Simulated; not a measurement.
Spin states of InCl, started from a rough parent molecule geometry. Each multiplicity (1, 3) was relaxed separately from this start (or a copy with other small noise):

```xyz
2

In    -0.7539    -0.6439    -0.7177
Cl     0.7539     0.6439     0.7177
```

Charge 0. Energies are electronic, without zero-point terms. Runs at multiplicity 5 are not shown (unconverged, doubtful or too high), so this orders the listed states alone. The multiplicity alone is fixed; the spatial state is the one that the search reached.

Task: Which multiplicity is lowest with r2SCAN/def2-TZVP with def2 ECPs (unrestricted), and by how much?

Result: Singlet < triplet. The singlet lies lowest; the triplet follows 77.8 kcal/mol above it.

```json
[
 {"state": "singlet", "ΔE (kcal/mol)": "0.0", "<S²>": "0.00", "point group": "C∞v", "bonding": "same bonds", "Hessian": "minimum"},
 {"state": "triplet", "ΔE (kcal/mol)": "77.8", "<S²>": "2.00", "point group": "C∞v", "bonding": "same bonds", "Hessian": "minimum"}
]
```

- singlet: Distances (Å): In1–Cl2 2.412.
- triplet: Distances (Å): In1–Cl2 2.355.

Spin–orbit coupling is left out, which matters for heavy atoms.
